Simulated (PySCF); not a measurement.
Intended: C$_{2}$H$_{5}$BrF$_{2}$OSi, singlet, at a GFN2-xTB geometry, PySCF with CASSCF(8,7)/STO-3G.

Input for PySCF:
```python
from pyscf import gto, scf, mcscf
import numpy

mol = gto.Mole()
mol.atom = '''
    C     2.82539106    0.37587204   -0.75936548
    C     1.79797919   -0.32707245   -1.62786919
    O     0.51743994    0.24983064   -1.51479085
    Si   -0.42369774    0.58571283   -0.28698548
    F     0.01136404    1.87563515    0.53071788
    F    -1.81731491    0.95420460   -0.93087745
    Br   -0.64927842   -1.02769921    1.13547557
    H     2.58138957    0.25497601    0.29445535
    H     3.80849203   -0.04843158   -0.94065937
    H     2.84882575    1.43791654   -0.99224637
    H     2.06315357   -0.24833656   -2.68556491
    H     1.72846856   -1.38663251   -1.35666159
'''
mol.basis = 'sto-3g'
mol.verbose = 4
mol.build()

mf = scf.RHF(mol)
mf.kernel()
mc = mcscf.CASSCF(mf, 7, 9)
mc.fix_spin_(ss=0.0)
mc.kernel()
occ = numpy.linalg.eigvalsh(mc.fcisolver.make_rdm1(mc.ci, mc.ncas, mc.nelecas))[::-1]
ss = mc.fcisolver.spin_square(mc.ci, mc.ncas, mc.nelecas)[0]
print('natural occupations', occ.round(4), ' <S^2>', round(ss, 4))
```

It wrote (shortened):

```
******** <class 'pyscf.scf.hf.RHF'> ********
method = RHF
initial guess = minao
damping factor = 0
level_shift factor = 0
DIIS = <class 'pyscf.scf.diis.CDIIS'>
diis_start_cycle = 1
diis_space = 8
diis_damp = 0
SCF conv_tol = 1e-09
SCF conv_tol_grad = None
SCF max_cycles = 50
direct_scf = True
direct_scf_tol = 1e-13
Set gradient conv threshold to 3.16228e-05
Initial guess from minao.
init E= -3175.13050496347
  HOMO = -0.453853485478707  LUMO = -0.0329057429647223  gap/eV = 11.45457
cycle= 1 E= -3177.8852763418  delta_E= -2.75  |g|= 0.603  |ddm|= 4.17
  HOMO = -0.307556861036562  LUMO = 0.312015029050129  gap/eV = 16.85941
cycle= 2 E= -3178.03428771728  delta_E= -0.149  |g|= 0.136  |ddm|= 1.13
  HOMO = -0.318577972682204  LUMO = 0.348866725182836  gap/eV = 18.16210
cycle= 3 E= -3178.0413275278  delta_E= -0.00704  |g|= 0.0375  |ddm|= 0.227
  HOMO = -0.329023346473574  LUMO = 0.349747356935109  gap/eV = 18.47029
cycle= 4 E= -3178.04220206281  delta_E= -0.000875  |g|= 0.00944  |ddm|= 0.0892
  HOMO = -0.330490639632309  LUMO = 0.347118135630236  gap/eV = 18.43867
cycle= 5 E= -3178.04226024684  delta_E= -5.82e-05  |g|= 0.0024  |ddm|= 0.025
  HOMO = -0.330336889323124  LUMO = 0.347001691121981  gap/eV = 18.43132
cycle= 6 E= -3178.04226416268  delta_E= -3.92e-06  |g|= 0.000373  |ddm|= 0.00669
  HOMO = -0.33043792886083  LUMO = 0.34700492264757  gap/eV = 18.43416
cycle= 7 E= -3178.04226426931  delta_E= -1.07e-07  |g|= 8.46e-05  |ddm|= 0.00114
  HOMO = -0.330438726021059  LUMO = 0.346988135607574  gap/eV = 18.43372
cycle= 8 E= -3178.04226427522  delta_E= -5.91e-09  |g|= 1.93e-05  |ddm|= 0.000274
  HOMO = -0.330440602397583  LUMO = 0.346986546189546  gap/eV = 18.43373
cycle= 9 E= -3178.04226427551  delta_E= -2.96e-10  |g|= 4.21e-06  |ddm|= 6.27e-05
  HOMO = -0.330441196366391  LUMO = 0.346986659691273  gap/eV = 18.43375
Extra cycle  E= -3178.04226427552  delta_E= -1.05e-11  |g|= 1.74e-06  |ddm|= 9.16e-06
converged SCF energy = -3178.04226427552
Traceback (most recent call last):
  File "input.py", line 27, in <module>
  File "site-packages/pyscf/mcscf/mc1step.py", line 870, in kernel
  File "site-packages/pyscf/mcscf/casci.py", line 875, in check_sanity
  File "site-packages/pyscf/mcscf/casci.py", line 825, in ncore
AssertionError
```

What went wrong, and how is it mended?

The active electrons leave an odd number for the core. The run stops with an error: `AssertionError`. Mend: 8 active electrons.
```diff
 mf.kernel()
-mc = mcscf.CASSCF(mf, 7, 9)
+mc = mcscf.CASSCF(mf, 7, 8)
 mc.fix_spin_(ss=0.0)
```
The mended run converges to -3178.09219 Eh.
